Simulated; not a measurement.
An input meant for GeH₂I₂⁺, that is GeI2H2 with one electron fewer (charge 1, doublet).

```yaml
crystal:
  periodic: [true, true, true]
  atoms:
    - {symbol: Ge, position_ang: [-0.193635, 0.000750, -0.135220]}
    - {symbol: I, position_ang: [-0.206354, -0.023215, 2.375459]}
    - {symbol: I, position_ang: [2.161765, 0.015202, -1.004232]}
    - {symbol: H, position_ang: [-0.884143, 1.286650, -0.605720]}
    - {symbol: H, position_ang: [-0.877632, -1.279397, -0.630285]}
basis:
  gaussian: {orbitals: def2-mTZVPP}
total_charge: 1
magnetization: {spin_polarized: true, initial_magnetization: 1}
hamiltonian: {xc: {name: HF}}
correlation: {method: rpa}
scf: {omitted_lower_state_checks: [starts]}
```

```sh
$ dft run in.yaml --threads 4 --pin off --events-out ev --progress --plain --max-ram 3916MiB
```

It prints (some lines left out):

```
Error: YAML parse error: error: line 2 column 3: crystal: missing field `lattice` (a structure is typed as `lattice` and `atoms`, a molecule's as `atoms` in Å alone, or read from a run's directory, `checkpoint`)
 --> <input>:2:3
1 | crystal:
2 |   periodic: [true, true, true]
3 |   atoms:
4 |     - {symbol: Ge, position_ang: [-0.193635, 0.000750, -0.135220]}
```

(1) What is wrong with this run?

## Answers

(1) The species is marked periodic without a cell. The input was rejected before any iteration.

The run behind this (5 atoms in its input) lasted 0.05 s of wall time on 4 threads of Intel Xeon at 2.5 GHz. The host was shared with other jobs. The program was a development build.
